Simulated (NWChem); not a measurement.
```tsv
	SMILES	formula	geometry optimised at
A	[Cl][Cd][OH]	CdHOCl	PBE-D3(BJ)/def2-SVP
B	[C@@H]1(F)N=CB1N	C2H4BFN2	B3LYP/6-31G* (spherical d)
C	N[Te]N	N2H4Te	PBE0/def2-SVP
D	[Sr]([F])[Cl]	SrClF	PBE0/def2-SVP
```

**Question.** Rank by vertical ionisation energy (ΔSCF), lowest first, as NWChem gives it at r2SCAN/def2-SVP; def2 core potentials past Kr. Flexible species stand in one conformer each, which need not be the lowest.

**Answer.** C (8.17 eV), B (9.18 eV), D (9.82 eV), A (10.12 eV)
